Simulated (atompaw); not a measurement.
**Scattering properties, PAW (atompaw) potential for V**

```json
{
 "Element": "vanadium",
 "Generator": "atompaw 4.2.0.5",
 "Type": "PAW",
 "Functional": "PBE",
 "Relativity": "scalar-relativistic",
 "Frozen core": "[Ar]",
 "Valence charge": "5",
 "Reference configuration": "3d3 4s1.5 4p0.5",
 "Partial waves": "4s (bound): rc 3.00 bohr; 4s channel at 1.5 Ry: rc 2.45 bohr; 4p (bound): rc 3.00 bohr; 4p channel at 0.3 Ry: rc 3.00 bohr; 3d (bound): rc 2.15 bohr; 3d channel at -0.05 Ry: rc 2.15 bohr",
 "Local potential": "troulliermartins scheme with l = 3 at 0 Ry, radius 2.80 bohr",
 "Core correction": "smooth core density matched at 1.90 bohr",
 "Augmentation charge": "sinc compensation charge, radius 2.30 bohr; PAW radius 3.00 bohr; waves and projectors: custom rrkj gramschmidtortho"
}
```

The phase is arctan(r·u′/u) with u = r·R(r), unwrapped; energies in Ry, scanned from -2 to 5 Ry. A pole is an energy at which the radial function vanishes at the test radius. The pseudo phase is shifted by a multiple of π to meet the all-electron one at the reference energy, and phase errors are pseudo minus all-electron; the curves can meet again beyond the range given. Levels narrower than the energy grid can be missing from the lists of poles.

Problem. For each channel, where are the poles, and over which energies does the pseudopotential scatter like the atom?

Solution.

| channel | radius (bohr) | reference energy (Ry) | poles, all-electron | poles, pseudo | unbroken range about the reference energy with phases within 0.05 rad | phase error 1 Ry above the reference energy (rad) |
| --- | --- | --- | --- | --- | --- | --- |
| s | 3.01 | -0.38 | 0.98 | 0.98, 3.66 | below 3.0 | -0.000 |
| p | 3.01 | -0.13 | 1.76 | 1.73, 4.21 | below 2.6 | -0.001 |
| d | 3.01 | -0.43 | -0.31, 3.10 | -0.31, 3.19 | below 4.5 | +0.001 |

Phases in the d channel:

```json
{"E (Ry)": "-2.00", "all-electron": "1.335", "pseudo": "1.335"}
{"E (Ry)": "-1.76", "all-electron": "1.318", "pseudo": "1.318"}
{"E (Ry)": "-1.52", "all-electron": "1.297", "pseudo": "1.297"}
{"E (Ry)": "-1.28", "all-electron": "1.267", "pseudo": "1.267"}
{"E (Ry)": "-1.04", "all-electron": "1.220", "pseudo": "1.220"}
{"E (Ry)": "-0.80", "all-electron": "1.124", "pseudo": "1.124"}
{"E (Ry)": "-0.56", "all-electron": "0.617", "pseudo": "0.617"}
{"E (Ry)": "-0.32", "all-electron": "-1.559", "pseudo": "-1.559"}
{"E (Ry)": "-0.08", "all-electron": "-1.791", "pseudo": "-1.791"}
{"E (Ry)": "0.16", "all-electron": "-1.900", "pseudo": "-1.900"}
{"E (Ry)": "0.40", "all-electron": "-2.011", "pseudo": "-2.011"}
{"E (Ry)": "0.64", "all-electron": "-2.174", "pseudo": "-2.173"}
{"E (Ry)": "0.88", "all-electron": "-2.470", "pseudo": "-2.467"}
{"E (Ry)": "1.12", "all-electron": "-3.056", "pseudo": "-3.045"}
{"E (Ry)": "1.36", "all-electron": "-3.769", "pseudo": "-3.754"}
{"E (Ry)": "1.60", "all-electron": "-4.182", "pseudo": "-4.169"}
{"E (Ry)": "1.84", "all-electron": "-4.386", "pseudo": "-4.376"}
{"E (Ry)": "2.08", "all-electron": "-4.501", "pseudo": "-4.492"}
{"E (Ry)": "2.32", "all-electron": "-4.576", "pseudo": "-4.567"}
{"E (Ry)": "2.56", "all-electron": "-4.629", "pseudo": "-4.620"}
{"E (Ry)": "2.80", "all-electron": "-4.671", "pseudo": "-4.661"}
{"E (Ry)": "3.04", "all-electron": "-4.705", "pseudo": "-4.694"}
{"E (Ry)": "3.28", "all-electron": "-4.736", "pseudo": "-4.722"}
{"E (Ry)": "3.52", "all-electron": "-4.764", "pseudo": "-4.748"}
{"E (Ry)": "3.76", "all-electron": "-4.793", "pseudo": "-4.773"}
{"E (Ry)": "4.00", "all-electron": "-4.824", "pseudo": "-4.798"}
{"E (Ry)": "4.24", "all-electron": "-4.860", "pseudo": "-4.825"}
{"E (Ry)": "4.48", "all-electron": "-4.904", "pseudo": "-4.855"}
{"E (Ry)": "4.72", "all-electron": "-4.963", "pseudo": "-4.890"}
{"E (Ry)": "4.96", "all-electron": "-5.054", "pseudo": "-4.934"}
```

The atompaw run behind this took 6.5 s of wall time on one thread (processor not recorded).
